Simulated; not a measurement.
All-electron atom: Ds I in [Rn] 5f14 6d8 7s1 7d1 (a chosen configuration; the ground configuration is not known). Calculated with a radial shooting solver on a logarithmic mesh with Libxc functionals: Dirac Kohn-Sham, BLYP, spin-unpolarised, spherical densities, finite nucleus; open shells are shared between the two j in proportion to 2j + 1; Fermi nuclear charge, rms radius 6.05 fm (estimated from 0.836 A^(1/3) + 0.57 fm). Some entries of the table are withheld. Estimate them.

| orbital | occ. | eigenvalue (hartree) | <r^2> (bohr^2) |
|---|---|---|---|
| 1s1/2 | 2 | -6696.139 | 0.0001504 |
| 2s1/2 | 2 | -1348.310 | 0.002141 |
| 2p1/2 | 2 | -1313.177 | 0.001388 |
| 2p3/2 | 4 | -953.5330 | 0.002537 |
| 3s1/2 | 2 | -359.2527 | 0.01411 |
| 3p1/2 | 2 | -341.9921 | 0.01234 |
| 3p3/2 | 4 | -255.4304 | 0.01831 |
| 3d3/2 | 4 | -228.1716 | 0.01342 |
| 3d5/2 | 6 | -213.0330 | 0.01494 |
| 4s1/2 | 2 | -101.4278 | 0.06356 |
| 4p1/2 | 2 | -93.00659 | (1) |
| 4p3/2 | 4 | -68.53977 | (2) |
| 4d3/2 | 4 | -55.36432 | 0.08192 |
| 4d5/2 | 6 | -51.33454 | 0.08889 |
| 4f5/2 | 6 | (3) | 0.07670 |
| 4f7/2 | 8 | (4) | 0.07978 |
| 5s1/2 | 2 | -25.77534 | 0.2480 |
| 5p1/2 | 2 | -22.05027 | 0.2580 |
| 5p3/2 | 4 | -15.15679 | 0.3571 |
| 5d3/2 | 4 | -9.71534 | 0.4076 |
| 5d5/2 | 6 | -8.72912 | 0.4437 |
| 6s1/2 | 2 | -4.56409 | 1.066 |
| 6p1/2 | 2 | -3.26857 | 1.236 |
| 5f5/2 | 6 | (5) | 0.6481 |
| 5f7/2 | 8 | (6) | 0.6816 |
| 6p3/2 | 4 | -1.92078 | 1.878 |
| 6d3/2 | 3.2 | -0.50222 | 3.612 |
| 7s1/2 | 1 | -0.49011 | 7.075 |
| 6d5/2 | 4.8 | -0.40581 | 4.250 |
| 7d3/2 | 0.4 | -0.02183 | 121.8 |
| 7d5/2 | 0.6 | -0.02063 | 130.9 |

Answer. 
(1) 4p1/2 <r^2> (bohr^2): 0.06174
(2) 4p3/2 <r^2> (bohr^2): 0.08600
(3) 4f5/2 eigenvalue (hartree): -34.01994
(4) 4f7/2 eigenvalue (hartree): -32.84384
(5) 5f5/2 eigenvalue (hartree): -2.38711
(6) 5f7/2 eigenvalue (hartree): -2.19010

The run behind this needed 0.24 s of wall time on one thread of Arm Neoverse V2. The host was shared, so the time is rough.
